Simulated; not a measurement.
Reactions of `C=[C](F)[GeH3]`.

Isolated molecules relaxed with PBE0-D4/def2-TZVP; ΔE leaves out vibrations. CCSD(T)/CBS is the MP2 limit (def2-TZVPP, def2-QZVPP) plus CCSD(T) − MP2 in def2-TZVPP, frozen cores. This one scheme is used for every species, atoms too. For atomizations the MP2-based limit and the directly extrapolated one differ by several kJ/mol either way, and by 10 to 25 for some Ge, Se and Sn compounds, so smaller differences from it don't rank the levels. Functionals use def2-TZVPP. B3LYP here is the variant with VWN-RPA as its local correlation; programs differ in this. Open shells (•) are unrestricted, without spin–orbit coupling. Spin–orbit coupling would lower the free atoms: a little for C, F; clearly for Ge. def2 core potentials past Kr. Bonds to Ge, Te are less sure, by a few kJ/mol each and by 10 to 20 or more in all where they break to atoms, as the def2 sets lack core-valence functions. Scalar relativity is left out up to krypton. One conformer a species, not always the lowest.

```
                                                               reaction  CCSD(T)/CBS(def2) (eV)
                        `C=[C](F)[GeH3]` + H₂S → `C=[C](S)[GeH3]` + H–F                   -0.49
       `C=[C](F)[GeH3]` + `C=NC1C=N1` → `[GeH3][CH]1C=N1` + `C=NC(=C)F`                   -0.10
                 `C=[C](F)[GeH3]` + `OC[TeH]` → `OC[Te][GeH3]` + `C=CF`                       ?
                              `C=[C](F)[GeH3]` → 2 C• + F• + Ge• + 5 H•                   32.64
                              `C=[C](F)[GeH3]` → `[F][GeH]1[CH2][CH2]1`                   -0.82
            `C=[C](F)[GeH3]` + `O[SiH2]S` → `O[SiH2][S][GeH3]` + `C=CF`                   -0.67
`C=[C](F)[GeH3]` + `[SiH3]N[SiH3]` → `[SiH3][N]([SiH3])[GeH3]` + `C=CF`                   -0.33
         `C=[C](F)[GeH3]` + `OC(Cl)CF` → `FC[CH](Cl)[GeH3]` + `C=C(O)F`                       ?
                           `C=[C](F)[GeH3]` + CH₃SH → `C=C(F)SC` + GeH₄                       ?
                  `C=[C](F)[GeH3]` + `CBCl` → `C[B](Cl)[GeH3]` + `C=CF`                   -0.10
```

Task: Fill in the missing values. (An estimate is asked.)

Result: the program gave: `C=[C](F)[GeH3]` + `OC[TeH]` → `OC[Te][GeH3]` + `C=CF`: -0.85 eV; `C=[C](F)[GeH3]` + `OC(Cl)CF` → `FC[CH](Cl)[GeH3]` + `C=C(O)F`: -0.19 eV; `C=[C](F)[GeH3]` + CH₃SH → `C=C(F)SC` + GeH₄: +0.13 eV.

Largest T1 diagnostic: 0.013, for `C=NC(=C)F`.

Wall-clock times of runs on species here (2 to 13 atoms): PBE0-D4/def2-TZVPP single point (23 runs), 0.15 to 6.5 s each on 2 to 4 threads; MP2/def2-QZVPP single point (18 runs), 5.5 to 39 s each on 2 to 4 threads, plus one NVIDIA H100 GPU for one of the runs; PBE0-D4/def2-TZVP relaxation (23 runs), 0.6 s to 2.6 min each on 2 to 4 threads, plus one NVIDIA H100 GPU for one of the runs; PBE0-D4/def2-TZVP vibrational analysis (19 runs), 1.2 s to 4 min each on 2 to 4 threads. They ran on various AMD EPYC, Arm Neoverse and Intel Xeon processors (where recorded). Some hosts and some GPUs were shared with other jobs. The program was a development build.
